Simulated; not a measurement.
Reaction (redistribution): `C=N[SiH2][TeH]` + `C[CH2][GeH]([F])[Cl]` → `CC[SiH2][TeH]` + `C=[N][GeH]([F])[Cl]`

Program: an electronic-structure code. Geometries: PBE0-D4/def2-TZVP. ΔE: electronic, gas phase. CBS: MP2 limit from def2 TZ/QZ plus the TZ coupled-cluster correction, frozen cores. def2 core potentials past Kr. For Ge, Te outer-core shells are correlated without core-valence functions, which leaves a few kJ/mol of doubt a bond. Scalar relativity is left out up to krypton. Each species was taken in one conformer, which may not be the lowest.

| species | CCSD/def2-TZVPP energy (Eh) |
| --- | --- |
| `C=N[SiH2][TeH]` | -652.18315 |
| `C[CH2][GeH]([F])[Cl]` | -2714.80644 |
| `CC[SiH2][TeH]` | -637.36820 |
| `C=[N][GeH]([F])[Cl]` | -2729.60943 |

Task: Work out ΔE.

Result: ΔE = (-637.36820) + (-2729.60943) − (-652.18315) − (-2714.80644) = 0.01196 Eh = +31.4 kJ/mol. CCSD(T)/CBS gives +33.5 kJ/mol.

Largest T1 diagnostic among the species: 0.013.

Wall times of runs on species here (8 to 12 atoms): PBE0-D4/def2-TZVPP single point (4 runs), 1.8 to 6 s each on 2 to 4 threads; PBE0-D4/def2-TZVP vibrational analysis, 76 s on 4 threads. They ran on various AMD EPYC and Intel Xeon processors. The hosts were shared with other jobs. The program was a development build.
